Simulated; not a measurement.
Q: These are the eigenvalues of the occupied orbitals of an atom or ion with whole-number occupations (eV). Method: Dirac Kohn-Sham, BLYP, spin-unpolarised, spherical densities, point nucleus; computed with a radial shooting solver on a logarithmic mesh with Libxc functionals.

orbital  eigenvalue
1s1/2     -125352.1
2s1/2     -23701.36
2p1/2     -22869.84
2p3/2     -18369.71
3s1/2     -6046.710
3p1/2     -5670.318
3p3/2     -4624.546
3d3/2     -4039.292
3d5/2     -3831.239
4s1/2     -1572.093
4p1/2     -1401.228
4p3/2     -1124.145
4d3/2     -855.4177
4d5/2     -805.0687
4f5/2     -451.3068
4f7/2     -437.8259
5s1/2     -356.9019
5p1/2     -289.0459
5p3/2     -220.8775
5d3/2     -122.1630
5d5/2     -112.0423
6s1/2      -56.4551
6p1/2      -36.9036
6p3/2      -26.3459
7s1/2       -9.0587
5f5/2       -8.8222
5f7/2       -7.6800

Which element is it, and in what charge state? The configuration may be excited. Open shells, if any, fill j = l - 1/2 first.

A: Z = 95, americium, charge +1: Am+ in [Rn] 5f7 7s1. The list shows which subshells hold electrons but not how many an open one holds; the 1s level, -4606.6 hartree, gives Z - s = 96.0 by -(Z - s)^2/2, which with screening and relativity narrows Z to a few neighbours, and the depths of the outer levels then fix element, charge and occupations together.

The calculation behind this needed 0.28 s of wall time on one thread of Intel Xeon Platinum 8375C. The host was shared with other jobs, which can slow a run.
